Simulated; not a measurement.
Coulomb parameter of the 5f shell of the nobelium ion No2+ in the model configuration [Rn] 5f13 6d1, as a second difference U = [E(n + 0.25) + E(n - 0.25) - 2 E(n)] / (0.25)^2 with all orbitals relaxed. "Bare": the charge of the atom changes with n. "Screened": the 6d shell takes up the change at fixed total charge, which measures U(5f,5f) + U(6d,6d) - 2 U(5f,6d). Method: scalar-relativistic Kohn-Sham, r2SCAN, spin-unpolarised, spherical densities, finite nucleus; meta-GGA in the generalised Kohn-Sham scheme; Fermi nuclear charge, rms radius 5.9 fm (estimated from 0.836 A^(1/3) + 0.57 fm); computed with a radial shooting solver on a logarithmic mesh with Libxc functionals.

case                  configuration  E - E(n) (eV)
start                 [Rn] 5f13 6d1          0.000
bare +0.25         [Rn] 5f13.25 6d1         -6.062
bare -0.25         [Rn] 5f12.75 6d1          7.007
screened +0.25  [Rn] 5f13.25 6d0.75         -2.885
screened -0.25  [Rn] 5f12.75 6d1.25          3.099

U(bare) = 15.126 eV, U(screened by 6d) = 3.421 eV, against the Slater integral F0(5f,5f) = 24.557 eV with frozen orbitals.

Cost: 5 timed runs behind this took 0.16 s of wall time each, on one thread of Arm Neoverse V2. The hosts were shared with other jobs, which can slow a run.
